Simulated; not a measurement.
Results of a calculation; reference values are marked as such.
Species: Ac+. Configuration: [Rn] 7s2.

Level of theory: non-relativistic Kohn-Sham, exchange-only LDA, spin-polarised, spherical densities, point nucleus; relativity is left out, which matters for an element this heavy (a radial shooting solver on a logarithmic mesh with Libxc functionals).

Energy parts (eV):
total: -645099.16
kinetic: 645099.16
electron-nucleus: -1530777.83
Hartree: 251275.54
exchange: -10696.02

Orbitals (lengths in bohr, moments of r in powers of bohr; <r^-3> diverges for s and p1/2):
| orbital | occ. | eigenvalue (eV) | <r^2> | <r^-3> | <r> |
|---|---|---|---|---|---|
| 1s | 2 | -93696.31 | 0.0003862 | - | 0.01700 |
| 2s | 2 | -16131.25 | 0.005946 | - | 0.07125 |
| 2p | 6 | -15590.76 | 0.004368 | 25350 | 0.06010 |
| 3s | 2 | -4014.270 | 0.03605 | - | 0.1780 |
| 3p | 6 | -3751.216 | 0.03294 | 5688 | 0.1689 |
| 3d | 10 | -3258.316 | 0.02501 | 1031 | 0.1465 |
| 4s | 2 | -989.5772 | 0.1647 | - | 0.3827 |
| 4p | 6 | -869.9449 | 0.1660 | 1438 | 0.3828 |
| 4d | 10 | -647.0543 | 0.1666 | 237.4 | 0.3808 |
| 4f | 14 | -339.7819 | 0.1623 | 59.28 | 0.3721 |
| 5s | 2 | -215.8041 | 0.7193 | - | 0.8026 |
| 5p | 6 | -170.9750 | 0.7942 | 326.9 | 0.8415 |
| 5d | 10 | -93.6710 | 1.029 | 43.52 | 0.9523 |
| 6s | 2 | -38.5995 | 3.569 | - | 1.789 |
| 6p | 6 | -26.1874 | 4.543 | 53.86 | 2.012 |
| 7s | 2 | -7.7340 | 21.15 | - | 4.357 |

The highest occupied level is 7s at -7.734 eV. The electron density at the nucleus is 5.076e+05 e/bohr^3. The density falls to 0.001 e/bohr^3 at r = 5.41 bohr. Virial ratio -V/T = 2.00000.

Run time: the run behind this took 0.46 s of wall time on one thread (processor not recorded).
